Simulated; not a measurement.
`F/[C]([GaH2])=[CH]/[AlH2]` + `CNC` → `C[N](C)[GaH2]` + `F/C=[CH]/[AlH2]`  (ligand exchange at a Ga–C bond)

Computed with an electronic-structure code on PBE0-D4/def2-TZVP structures; ΔE is electronic, products minus reactants. CCSD(T)/CBS adds triple-zeta CCSD(T) − MP2 to the extrapolated MP2 energy (def2 sets, frozen cores). Double bonds are as drawn, so ΔE can hold a change between cis and trans. Functionals use def2-TZVPP. HSE06 is defined as in plane-wave codes. For Ga outer-core shells are correlated without core-valence functions, which leaves a few kJ/mol of doubt a bond. Scalar relativity is left out up to krypton. Close contacts that the SMILES don't draw, and that count in the energies: H···Al 1.91 Å in `F/[C]([GaH2])=[CH]/[AlH2]`.

CCSD(T)/CBS gives -48.9 kJ/mol.

Problem. Another level gave -38.6 kJ/mol. Which?
A. HSE06/def2-TZVPP
B. ωB97M-V/def2-TZVPP
C. BHLYP-D4/def2-TZVPP
D. BLYP/def2-TZVPP

Solution. A. HSE06 -38.6, ωB97M-V -44.7, BLYP -53.9, BHLYP-D4 -49.2 kJ/mol.

Largest T1 diagnostic among the species: 0.015.

Leaving LDA and LC-ωPBE aside and taking each functional with its dispersion term where it has one, the values, not all of them listed here, spread over 15.7 kJ/mol, from B2PLYP to HSE06-D4. At CCSD(T), def2-SVP lies −14.7 kJ/mol from the extrapolated value and def2-TZVPP −1.1 kJ/mol.

CCSD(T)/CBS has its own doubt, a few kJ/mol and more with outer-core shells, so smaller differences from it don't rank the levels.

Wall times of runs on species here (8 to 12 atoms): PBE0-D4/def2-TZVPP single point (4 runs), 1.8 to 4.3 s each; CCSD(T)/def2-SVP single point (4 runs), 1.4 to 8 s each; wB97M-V/def2-TZVPP single point (4 runs), 6 to 17 s each; PBE0-D4/def2-TZVP vibrational analysis (4 runs), 67 s to 2.8 min each. They ran on 2 to 4 threads of various Arm Neoverse and Intel Xeon processors (where recorded). Some hosts were shared, so the times are rough. The program was a development build.
